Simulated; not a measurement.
Cost and result up the ladder for Ag(CO)Br (AgCBrO) (4 atoms). Charge 0, multiplicity 1. Geometry: PBE0-D4/def2-SVP.

```xyz
4

Ag    0.3881    0.5129    0.2564
C    -0.7222   -0.9774   -0.5241
O    -1.3534   -1.8111   -0.9431
Br    1.6875    2.2756    1.2107
```

The program on 4 threads of Arm Neoverse V2 on a shared host. Times are rough, and most runs start from the orbitals of an earlier one. ωB97X-V/def2-TZVP serves as the yardstick here, not as an exact answer. Differences are given only for rows in sets of like size (and for xTB, whose basis is part of the method), since another set adds its own error. Binding counts from free atoms at the same level (Ag doublet, C triplet, O triplet, Br doublet; other spins of the atoms weren't run), without zero-point energy or a counterpoise term.

In the def2 sets Ag takes a core potential; there is no spin–orbit coupling. LC-ωPBE has ω = 0.4 bohr⁻¹. B3LYP takes the VWN-RPA correlation. Correlated methods freeze 11 core orbitals; core or outer-core shells of Ag, Br are correlated, in sets that lack core-valence functions.

Correlated methods converge slowly with the basis.

| level | functions | wall time | binding energy per atom (eV) | difference from ωB97X-V/def2-TZVP (eV) | remarks |
| --- | --- | --- | --- | --- | --- |
| PBE-D4/def2-SVP | 91 | 0.65 s | 4.05 | – | – |
| PBE-D4/def2-TZVP | 150 | 0.95 s | 4.01 | 0.20 | – |
| PBE0-D4/def2-SVP | 91 | 1.1 s | 3.82 | – | – |
| MP2/def2-TZVP | 150 | 1.1 s | 3.96 | 0.16 | test for broken spin undecided |
| revPBE-D4/def2-TZVP (with forces) | 150 | 1.2 s | 3.83 | 0.03 | – |
| PBE0-D4/def2-TZVP | 150 | 1.4 s | 3.79 | -0.02 | – |
| LC-ωPBE/def2-TZVP | 150 | 1.4 s | 3.79 | -0.02 | – |
| B3LYP-D4/def2-TZVP | 150 | 1.5 s | 3.73 | -0.07 | – |
| BHLYP-D4/def2-TZVP | 150 | 1.7 s | 3.48 | -0.33 | – |
| PBE0-D4/def2-TZVPD | 174 | 2.1 s | 3.79 | -0.02 | – |
| RPA@PBE/def2-TZVP | 150 | 2.3 s | 3.47 | -0.34 | – |
| B2PLYP/def2-TZVP | 150 | 2.6 s | 3.77 | -0.04 | test for broken spin undecided |
| r2SCAN0-D4/def2-TZVP | 150 | 2.8 s | 3.67 | -0.14 | – |
| ωB97X-V/def2-TZVP | 150 | 4.2 s | 3.81 | 0.00 | – |
